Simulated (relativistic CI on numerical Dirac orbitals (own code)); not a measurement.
## Db XIII: q coefficients and field-shift factors

Method of calculation: Dirac-Coulomb-Breit CI, separate exchange-only KLI orbitals for each configuration, derivatives by finite differences, unscaled Slater integrals, QED left out (own radial code, finite nucleus).

CI space (outside the closed core [Rn]): 5f7.

With x = (α/α₀)² − 1 an excitation energy changes as ω = ω₀ + qx; K = 2q/ω₀ is the relative enhancement. Terms are leading LS components, so labels can repeat. The field-shift factor is F = δν/δ⟨r²⟩ for the transition from the lowest level.

Lowest level 5f7 8S°_7/2.

| Level | ω₀ (cm⁻¹) | q (cm⁻¹) | K | F (GHz/fm²) |
| --- | --- | --- | --- | --- |
| 5f7 8S°_7/2 | 25828.4 | -14220 | -1.1 | -0.702 |
| 5f7 6P°_5/2 | 40864.3 | 433.3 | 0.0212 | 6.38 |
| 5f7 6I°_9/2 | 43724.8 | -3377 | -0.154 | 5.55 |
| 5f7 6I°_7/2 | 44662.9 | 8886 | 0.398 | 9.72 |
| 5f7 6I°_17/2 | 49151.2 | 346.1 | 0.0141 | 7.6 |
| 5f7 6P°_3/2 | 49203.5 | 9306 | 0.378 | 10.5 |
| 5f7 6I°_11/2 | 52027.1 | 3940 | 0.151 | 9.21 |
| 5f7 6I°_13/2 | 54839.8 | 5241 | 0.191 | 10.1 |
| 5f7 6I°_9/2 | 56743.5 | 8684 | 0.306 | 11.4 |
| 5f7 6I°_15/2 | 57514.3 | 11890 | 0.414 | 12.6 |
| 5f7 4D°_7/2 | 60078.4 | 6814 | 0.227 | 11.4 |
| 5f7 4G°_5/2 | 63831.1 | 6431 | 0.202 | 11.8 |
| 5f7 6G°_11/2 | 67221.9 | 4492 | 0.134 | 11.6 |
| 5f7 4F°_9/2 | 68846.1 | 9450 | 0.275 | 13.5 |
| 5f7 6I°_7/2 | 69387.4 | 21910 | 0.632 | 17.7 |
| 5f7 6P°_5/2 | 71366.5 | 21240 | 0.595 | 17.8 |
| 5f7 4D°_3/2 | 71676.9 | 9050 | 0.253 | 13.9 |
| 5f7 6I°_17/2 | 71705.7 | 16320 | 0.455 | 16.3 |
| 5f7 6D°_1/2 | 73159.6 | 29080 | 0.795 | 20.6 |
| 5f7 6H°_13/2 | 73356.1 | 3198 | 0.0872 | 12.1 |
| 5f7 6I°_11/2 | 74383.5 | 12300 | 0.331 | 15.3 |
| 5f7 6D°_3/2 | 74496.7 | 28020 | 0.752 | 20.5 |
| 5f7 6I°_13/2 | 76973.0 | 16080 | 0.418 | 16.9 |

At this charge energies of transitions that change n are usually good to better than 1 %, and those within a shell (Δn = 0) to a few per cent. Terms inside the open d or f shell come out 10 to 20 % too wide with unscaled integrals. Levels and lines within the n = 5 or 6 shells can be off by up to 10 % or somewhat more, and those that change n by about 2 %, since core polarisation is missing.
